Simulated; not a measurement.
C2H3BN, SMILES `[C-]#[N+][B-]C` (excited triplet) (charge -1, multiplicity 3). This triplet is an excited state, 0.29 eV above the relaxed singlet at the level frozen-core SC-NEVPT2@CASSCF(2e,2o)/aug-cc-pVTZ.

Cartesian coordinates (Å):
```xyz
7

C      2.8265    -0.1474    -0.2004
N      1.6655    -0.4190    -0.0768
B      0.3278    -0.7843     0.0719
C     -0.9548     0.1501     0.0554
H     -1.8835    -0.4129     0.1822
H     -1.0502     0.7082    -0.8911
H     -0.9312     0.9053     0.8588
```
Charge -1, spin multiplicity 3.

Question: Give the natural occupations of the active orbitals, the CASSCF energy and the corrected energy for frozen-core SC-NEVPT2@CASSCF(6e,6o)/aug-cc-pVTZ // B3LYP-D3(BJ)/def2-TZVPD.

Answer: 
```yaml
natural_occupations: 1.94, 1.94, 1.00, 1.00, 0.06, 0.06
CASSCF energy: -156.6687 Ha
corrected_energy: -157.1963 Ha
```
